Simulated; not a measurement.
Charge is removed step by step from the 1s down level of the holmium ion Ho54+, starting from 1s(up 1, down 1) 2s2 2p6 3s2 3p1. All-electron calculation, scalar-relativistic Kohn-Sham, PBEsol, spin-polarised, spherical densities, finite nucleus; open shells are filled with parallel spins first (spin-orbit coupling, left out, can overturn this in heavy ions); Fermi nuclear charge, rms radius 5.2022 fm. Program: a radial shooting solver on a logarithmic mesh with Libxc functionals. At the starting occupation the eigenvalue is -59588 eV. Estimate the energy to remove one whole electron from this level, the eigenvalue at the end, and how far E(n) bends from a straight line.

Answer. Delta-SCF 60020 eV; final eigenvalue -60456 eV; the deviation from the straight line is -112.410 eV at 0.5 electron removed, the largest on the grid computed. Slater's transition state (half an electron removed) gives 60066 eV. Integrating minus the eigenvalue over the occupation (Janak's theorem) gives 60054 eV. In this scalar-relativistic scheme the density is built from large components alone, so the theorem holds only approximately. The mean slope of the eigenvalue, de/dn, is 868 eV per electron.

Cost: 9 timed runs behind this needed 0.13 to 0.14 s of wall time each (median 0.14 s), on one thread (processor not recorded).
